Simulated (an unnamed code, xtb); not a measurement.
**Relative energy of two structures of C2HNNa**

Structure X is a doublet given by its coordinates and structure Y is `[CH]=C=[N][Na]`, a doublet. Both are isolated molecules in the gas phase, relaxed with PBE0-D3(BJ)/def2-SVP.

X (Å):

```xyz
5

C    -0.8496   -1.3953   -0.1636
C    -1.6081   -0.2812    0.0760
N    -2.2634    0.5553    0.6236
Na   -1.3527   -1.4448    2.1269
H    -0.4917   -1.5865   -1.1810
```

Close contacts (Å): C1–C2 1.37, C1–Na4 2.35, C2–N3 1.20, C2–Na4 2.37, N3–Na4 2.66, C1–H5 1.10.

Y (Å):

```xyz
5

C    -1.4366    0.1289   -0.8830
C    -1.3542   -0.7777    0.0900
N    -1.2557   -1.4631    1.0809
Na   -0.9966   -1.9241    3.1103
H    -1.6021   -0.1733   -1.9224
```

Task: Which of the two would you expect CCSD(T)/def2-SVP electronic energies to favour?

Result: Structure X; the calculation gives E(Y) − E(X) = +52.3 kJ/mol.

The same difference at several levels:

```json
{"level": "PBE0-D3(BJ)/def2-SVP", "geometry": "PBE0-D3(BJ)/def2-SVP", "E(Y) − E(X) (kJ/mol)": "+43.2", "departure from the last row (kJ/mol)": "−9.2", "job, with rough time for the two": "optimisation, 59 s"}
{"level": "HF/def2-SVP", "geometry": "PBE0-D3(BJ)/def2-SVP", "E(Y) − E(X) (kJ/mol)": "+50.6", "departure from the last row (kJ/mol)": "−1.7", "job, with rough time for the two": "part of the CCSD(T) run"}
{"level": "MP2/def2-SVP", "geometry": "PBE0-D3(BJ)/def2-SVP", "E(Y) − E(X) (kJ/mol)": "+44.7", "departure from the last row (kJ/mol)": "−7.7", "job, with rough time for the two": "part of the CCSD(T) run"}
{"level": "CCSD(T)/def2-SVP", "geometry": "PBE0-D3(BJ)/def2-SVP", "E(Y) − E(X) (kJ/mol)": "+52.3", "departure from the last row (kJ/mol)": "", "job, with rough time for the two": "single point, 12 s"}
```

The levels shown agree on the order. The largest departure from CCSD(T)/def2-SVP is that of PBE0-D3(BJ)/def2-SVP, 9.2 kJ/mol. Levels run at GFN2-xTB geometries aren't shown. MP2 in a larger basis moves the difference by −2.0 kJ/mol, a step that isn't added because spin contamination makes open-shell MP2 unreliable in this search.

With harmonic frequencies from PBE0-D3(BJ)/def2-SVP (ideal gas, rigid rotor, one conformer each, 298.15 K, 1 atm): on the last row, ΔE + ΔZPE = +49.6 kJ/mol. A mode under 50 cm⁻¹ makes harmonic enthalpies and free energies unreliable, so none is given.

Open shells are spin-unrestricted, with notable spin contamination under HF/def2-SVP, MP2/def2-SVP, CCSD(T)/def2-SVP. The correlated steps freeze 4 core orbitals; the last core shell of Na is correlated, in a basis made for valence electrons. Codes used: unnamed code; the last row on 1 thread of Intel(R) Xeon(R) Platinum 8488C (Sapphire Rapids) on a shared host.

Timing: on one thread of Intel Xeon Platinum 8488C (Sapphire Rapids). The machines were shared, so the times are rough. The unnamed code was a development build.
